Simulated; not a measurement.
Rh(C5H4Cl)(CO)2 (C₇H₄ClO₂Rh) was relaxed with PBE-D4 (def2-SVP) in these states: neutral singlet, neutral triplet. The geometries follow in no particular order.

In the def2 sets Rh takes a core potential; there is no spin–orbit coupling.

A:

```xyz
15

Rh    0.9106    0.5406   -0.1692
C    -1.3322   -0.1571    0.9334
Cl   -1.6647    0.0798    2.6022
C    -0.5142   -1.2266    0.3979
C    -0.5184   -1.0753   -1.0342
C    -1.1894    0.1430   -1.3424
C    -1.6941    0.7157   -0.1177
H    -0.1359   -2.0807    0.9709
H    -0.0892   -1.7817   -1.7540
H    -1.3446    0.5559   -2.3471
H    -2.2577    1.6495   -0.0119
C     2.5383   -0.1911   -0.8041
O     3.6165   -0.6094   -0.9339
C     1.5275    1.4969    1.3654
O     2.1475    1.9406    2.2446
```

B:

Cartesian coordinates in Å:
```
Rh 0.5158 -0.6682 0.1508
C -0.7925 0.5623 -1.2398
Cl -1.0882 0.2274 -2.9113
C 0.2276 1.4622 -0.7512
C 0.0644 1.5167 0.6583
C -1.0827 0.7017 1.0259
C -1.6461 0.1436 -0.1546
H 0.9755 1.9763 -1.3635
H 0.6822 2.0976 1.3536
H -1.4717 0.5735 2.0433
H -2.5342 -0.4903 -0.2432
C 1.4341 -1.4048 1.5816
O 2.0046 -1.8562 2.4891
C 1.1596 -2.0059 -0.9631
O 1.5515 -2.8359 -1.6759
```

Question: Judge from the bond lengths which geometry belongs to which state (an estimate).

Answer: A is the neutral triplet (Rh1–C2 2.595 Å, Rh1–C7 2.611 Å, Rh1–C6 2.438 Å); B is the neutral singlet (Rh1–C2 2.271 Å, Rh1–C7 2.329 Å, Rh1–C6 2.280 Å).

Cost: of two timed runs behind this (PBE-D4/def2-SVP relaxation; inputs of 15 atoms), the shorter took 22 s of wall time and the longer 1.7 min, on 4 threads of Arm Neoverse V1. Launch command: `dft run in.yaml --threads 4 --pin off --events-out ev --progress --plain --max-ram 9574MiB`. The hosts were shared, and the program was a development build.
